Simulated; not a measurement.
All-electron atom: No45+ in [Kr] 4d10 4f11.

All-electron calculation, Dirac Kohn-Sham, exchange-only PBE, spin-unpolarised, spherical densities, finite nucleus; open shells fill j = l - 1/2 first; Fermi nuclear charge, rms radius 5.9 fm (estimated from 0.836 A^(1/3) + 0.57 fm). Program: a radial shooting solver on a logarithmic mesh with Libxc functionals.

Energy parts (hartree):
part                   energy
total             -35566.3731
kinetic            46745.5963
electron-nucleus  -90720.4651
Hartree             8912.7981
exchange            -504.3025

Orbitals (lengths in bohr, moments of r in powers of bohr; r(max) is where P^2 peaks):
orbital,occ.,eigenvalue (hartree),r(max),small-component weight
1s1/2,2,-5560.719,0.006636,1.63e-01
2s1/2,2,-1135.465,0.04113,3.93e-02
2p1/2,2,-1103.116,0.02830,3.96e-02
2p3/2,4,-864.5028,0.03863,3.18e-02
3s1/2,2,-343.5622,0.1168,1.37e-02
3p1/2,2,-328.3967,0.1072,1.37e-02
3p3/2,4,-271.5637,0.1273,1.15e-02
3d3/2,4,-247.8633,0.09700,1.14e-02
3d5/2,6,-237.0807,0.1022,1.08e-02
4s1/2,2,-136.5657,0.2561,5.43e-03
4p1/2,2,-129.4430,0.2506,5.35e-03
4p3/2,4,-112.9267,0.2865,4.52e-03
4d3/2,4,-101.7786,0.2716,4.32e-03
4d5/2,6,-98.77055,0.2811,4.14e-03
4f5/2,6,-84.44030,0.2298,3.81e-03
4f7/2,5,-83.54416,0.2337,3.74e-03

The highest occupied level is 4f7/2 at -2273.4 eV. For comparison, the ionisation energy in NIST's Atomic Spectra Database is 2200 eV (theoretical). In exact Kohn-Sham theory the highest level is minus the ionisation energy, but local and semilocal functionals leave it too shallow, through self-interaction and a potential that decays too fast; potentials with the right tail come closer. The electron density at the nucleus is 1.445e+07 e/bohr^3. Summed over all electrons, <r^2> = 2.977 bohr^2, which gives a Langevin (diamagnetic) susceptibility term of -2.36 x 10^-6 cm^3/mol.

Beside tabulated values, note that spin-unpolarised runs miss the spin-polarisation part of the exchange energy of open shells.

Timing: the calculation behind this took 0.12 s (wall time) on one thread (processor not recorded).
